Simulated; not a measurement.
## Energy profile

The step: CH₆Si ([CH3][SiH3]) + SiH₄O ([OH][SiH3]) → CH₈OSi₂ ([CH3][SiH2][O][SiH3]) + H₂; bonds formed: Si1–O7, H2–H6; bonds broken: Si1–H2, H6–O7 (atoms numbered as in the saddle structure below).

```xyz
14
angstrom
Si -0.5376 0.0462 -0.7681
H -0.5563 1.7134 -0.3370
H 0.0309 -1.3581 -0.8294
H -0.3554 0.4634 -2.1878
C -2.2921 -0.2321 -0.1877
H 0.3570 1.3663 0.3553
O 0.7773 0.3823 0.5464
Si 2.3099 -0.2501 0.8265
H -2.2956 -0.3858 0.8953
H -2.9307 0.6244 -0.4080
H -2.7085 -1.1300 -0.6509
H 3.0157 -0.4387 -0.4617
H 3.0216 0.7381 1.6695
H 2.1635 -1.5392 1.5376
```

Electronic energies by CCSD(T) at an estimated basis limit (MP2 extrapolated from triple and quadruple zeta, plus CCSD(T) − MP2 in triple zeta), on PBE0-D4/def2-TZVP structures; CH₁₀OSi₂, singlet; no counterpoise correction. Basis: def2-TZVPP and def2-QZVPP; cores frozen in the correlated methods. Extrapolation: Hartree–Fock as exp(−7.88 √X), correlation as X^−2.97.

(1) Give the profile in kJ/mol, counted from the separated reactants. (Judge from chemistry; the value comes from the calculation.)

The T1 diagnostic stays at or below 0.012.

Answers

(1) The calculation gives:
| point | kJ/mol |
| --- | --- |
| separated: CH₆Si (linked as [CH3][SiH3]; Si1, H2, H3, H4, C5, H9, H10, H11; singlet) + SiH₄O (linked as [OH][SiH3]; H6, O7, Si8, H12, H13, H14; singlet) | 0.0 |
| start structure | -9.7 |
| saddle | 152.9 |
| end structure | -96.8 |
| separated: CH₈OSi₂ (linked as [CH3][SiH2][O][SiH3]; Si1, H3, H4, C5, O7, Si8, H9, H10, H11, H12, H13, H14; singlet) + H₂ (H2, H6; singlet) | -93.8 |

For scale, one of the runs: CCSD(T)/def2-TZVPP, 286 basis functions, launched by `dft run in.yaml --threads 8 --pin off --events-out ev --progress --plain --max-ram 19148MiB`. The run took 2 min on 8 CPU threads of an Arm Neoverse V1 (shared host), with 8.3 GiB of host memory at its peak.
